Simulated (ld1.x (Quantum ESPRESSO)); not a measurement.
Transferability test, TM potential for curium

- Element: curium (Cm)
- Generator: ld1.x (Quantum ESPRESSO) 7.5
- Type: norm-conserving Troullier–Martins (Kleinman–Bylander form)
- Functional: PBE
- Relativity: scalar-relativistic
- Frozen core: [Xe] 4f14 5d10 6s2
- Valence charge: 16
- Reference configuration: 5f7 6p6 6d1 7s0 7p0 (charge +2)
- Partial waves: 7s (bound, empty): rc 3.15 bohr; 6p (bound): rc 2.15 bohr; 6d (bound): rc 2.50 bohr; 5f (bound): rc 1.45 bohr
- Local potential: all-electron potential smoothed inside 1.70 bohr (lloc = -1)
- Core correction: Bessel-smoothed model core inside 0.85 bohr

Energies are relative to the spin-unpolarised reference configuration 5f7 6p6 6d1 7s0 7p0; without spin polarisation the order of configurations can differ from experiment. Not all tests gave a result: 1 of 7 tests not solved or not reliable. Left out of the table: 5f7 6p5 6d1 7s2 7p0 (solver errors, printed error -12.8 eV).

```
  valence configuration  charge  ΔE all-electron (eV)  error AE − PS (meV)
    5f7 6p6 6d1 7s2 7p0       0               -19.973                  +24
    5f7 6p6 6d1 7s1 7p0      +1               -12.832                 +8.1
    5f6 6p6 6d2 7s2 7p0       0               -13.674                 -251
5f7 6p6 6d1.5 7s1.5 7p0       0               -18.699                  +27
```

What are ΔE and the potential's error for 5f7 6p6 6d1 7s0 7p2?

ΔE = -12.634 eV all-electron; the error (AE − PS) is +134 meV.

What are ΔE and the potential's error for 5f7 6p6 6d0 7s0 7p0?

ΔE = 18.737 eV all-electron; the error (AE − PS) is -20 meV.

Levels in the configuration 5f7 6p6 6d1 7s2 7p0:

```
level  all-electron (eV)  pseudo (eV)
   5f             -6.800       -7.053
   6p            -25.950      -26.095
   6d             -2.006       -2.037
   7s             -4.526       -4.541
```

Note: ghost states, extra bound levels that the all-electron valence spectrum of the same l lacks: s at -160.6 eV, s at -7.8 eV. A true bound ghost makes a file unfit for plane-wave use.

Run time: the run behind this took 2.7 s (wall time) on one thread (processor not recorded).
